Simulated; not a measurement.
Mean bond length (Å) of eight silicon and germanium compounds: PBE-D3(BJ) beside PBE0-D3(BJ), computed with an electronic-structure code for isolated molecules in the bases named; differences from unrounded values. The eight are the first of their class met in an unordered collection, after screening for sound electronic states; none was chosen by its value. Each level has its own optimised geometry.

```json
[
 {"molecule": "FGeH5OSi, SMILES [SiH2]([O][GeH3])F", "basis": "def2-SVP", "PBE0-D3(BJ)": "1.579", "PBE-D3(BJ)": "1.593", "difference": "0.015"},
 {"molecule": "CH7NSi3, SMILES C1[SiH2][Si@H](N=1)[SiH3]", "basis": "def2-SVP", "PBE0-D3(BJ)": "1.650", "PBE-D3(BJ)": "___", "difference": "___"},
 {"molecule": "F2H2OSeSi, SMILES O[Si](F)(F)[SeH]", "basis": "def2-SVP", "PBE0-D3(BJ)": "1.587", "PBE-D3(BJ)": "1.604", "difference": "0.016"},
 {"molecule": "Si(F)(Me)(NH2)2 (CH7FN2Si), SMILES N[Si](N)(C)F", "basis": "def2-SVP", "PBE0-D3(BJ)": "1.298", "PBE-D3(BJ)": "1.309", "difference": "0.011"},
 {"molecule": "C2H7NOSi2, SMILES [SiH2](C)[SiH2]OC#N", "basis": "def2-SVP", "PBE0-D3(BJ)": "1.473", "PBE-D3(BJ)": "1.484", "difference": "0.011"},
 {"molecule": "CH₈FN₃Si, SMILES N[Si](N)(N)CF", "basis": "def2-SVP", "PBE0-D3(BJ)": "1.290", "PBE-D3(BJ)": "___", "difference": "___"},
 {"molecule": "C₂H₁₀ClNSi₂, SMILES CN[Si@@H](Cl)C[SiH3]", "basis": "def2-SVP", "PBE0-D3(BJ)": "1.434", "PBE-D3(BJ)": "1.444", "difference": "0.011"},
 {"molecule": "Ge(F)2(Cl)(NH2) (ClF2GeH2N), SMILES [Ge]([F])([NH2])([F])[Cl]", "basis": "def2-SVP", "PBE0-D3(BJ)": "1.562", "PBE-D3(BJ)": "___", "difference": "___"}
]
```

Q: Some entries are withheld; supply them. (An estimate is asked for; the answer gives what the named calculation found.)

A: 
- CH₈FN₃Si, SMILES N[Si](N)(N)CF, PBE-D3(BJ): 1.301
- CH₈FN₃Si, SMILES N[Si](N)(N)CF, difference: 0.012
- CH7NSi3, SMILES C1[SiH2][Si@H](N=1)[SiH3], PBE-D3(BJ): 1.662
- CH7NSi3, SMILES C1[SiH2][Si@H](N=1)[SiH3], difference: 0.012
- Ge(F)2(Cl)(NH2) (ClF2GeH2N), SMILES [Ge]([F])([NH2])([F])[Cl], PBE-D3(BJ): 1.581
- Ge(F)2(Cl)(NH2) (ClF2GeH2N), SMILES [Ge]([F])([NH2])([F])[Cl], difference: 0.019

PBE-D3(BJ) lies below PBE0-D3(BJ) in 0 and above it in 8 of the eight; the mean signed difference is 0.013 and the largest 0.019 Å.
